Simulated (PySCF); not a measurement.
NMR problem set

[PySCF 2.14.0 with density-fitted response routines: NMR shieldings at PBE0/pcSseg-1/GIAO; structure optimised with PBE0-D3(BJ)/def2-SVP; B3LYP/pcJ-1 coupling constants (spin–dipole term left out of most H,H and C,H couplings); equivalent nuclei averaged; gas phase; a single conformation; non-relativistic]

Scale: TMS for ¹H, ¹³C (reference shieldings calculated alike). Multiplet labels drop J under 1 Hz and among equivalent protons, and merge close values. Unscaled 3J(H,H) run several per cent high. Where no couplings were computed, multiplicities follow the n + 1 count of equivalent neighbours, and m marks all less simple cases (inequivalent or close neighbours, rings, F or P nearby). Shifts are as computed. Against solution values, carbons near 30 ppm lie about +2 ppm off and those near 130 ppm about +5 ppm. Of 1211 compounds with measured shifts, 218 miss one by over three times the rms of a fit or turn the order of signals round; such compounds aren't used in these exercises.

Question: C$_{9}$H$_{12}$O. ¹H NMR (500 MHz, computed): δ 7.12 (d, 1H), 6.77 (d, 1H), 6.37 (s, 1H), 3.71 (s, 3H), 2.33 (s, 3H), 2.18 (s, 3H). ¹³C{¹H} NMR (computed): δ 162.4, 141.5, 135.6, 128.2, 125.2, 111.6, 53.8, 23.3, 18.9. Give a structure.

Answer: 2,5-dimethylanisole. The formula gives 4 degrees of unsaturation (1 ring in the answer). 9 carbon signals for 9 carbons: no two carbons are equivalent. Carbon types of the structure: 3 × C, 3 × CH, 3 × CH3, which accounts for all hydrogens. δC 162.4: aromatic carbon bearing oxygen; an ipso carbon deshielded by its heteroatom. δC 141.5, 128.2: substituted aromatic carbon. δC 135.6, 125.2, 111.6: aromatic CH. δH 3.71: hydrogen on a methyl carbon bonded to O; its carbon carries O, which withdraws density.

This is the structure that produced the data.

Question: C$_{11}$H$_{15}$N. ¹H NMR (500 MHz, computed): δ 7.24 (ddd, J = 8.9, 8.2, 1.3 Hz, 1H), 7.20 (dd, J = 8.2, 1.3 Hz, 1H), 6.98 (t, J = 8.2 Hz, 1H), 6.87 (d, J = 8.9 Hz, 1H), 2.80 (s, 3H), 2.64 (m, 2H), 2.50 (m, 2H), 1.55 (m, 2H), 1.36 (m, 2H). ¹³C{¹H} NMR (computed): δ 158.0 (C), 140.8 (C), 135.7 (CH), 132.2 (CH), 126.1 (CH), 120.6 (CH), 57.1 (CH2), 43.7 (CH3), 38.8 (CH2), 33.3 (CH2), 28.1 (CH2). Give a structure.

Answer: `CN1CCCCc2ccccc21`. The formula gives 5 degrees of unsaturation (2 rings in the answer). 11 carbon signals for 11 carbons: no two carbons are equivalent. Carbon types of the structure: 2 × C, 4 × CH, 4 × CH2, 1 × CH3, which accounts for all hydrogens. δC 158.0: aromatic carbon bearing nitrogen; the electronegative substituent deshields the carbon that carries it. δC 140.8: substituted aromatic carbon. δC 135.7, 132.2, 126.1, 120.6: aromatic CH. δC 38.8: sp3 CH2 on an aromatic ring; a saturated carbon with 2 carbon neighbours and no heteroatom attached. The protons at 7.24 and 6.87 share a coupling of 8.9 Hz (vicinal, an ortho-type coupling). The protons at 7.20 and 6.98 share a coupling of 8.2 Hz (vicinal, an ortho-type coupling). The protons at 6.98 and 7.24 share a coupling of 8.2 Hz (vicinal, an ortho-type coupling).

The data come from this structure; uniqueness wasn't tested.

Wall times: PBE0/pcSseg-1 NMR shielding (2 runs, 22 to 27 atoms), 44 to 47 s each on 1 to 2 threads; B3LYP/pcJ-1 indirect spin-spin coupling (27 atoms), 2.2 min on 2 threads. They ran on AMD EPYC 7B13 (where recorded). The times give a sense of scale, and aren't a controlled comparison. Some hosts were shared with other jobs, which can slow a run.
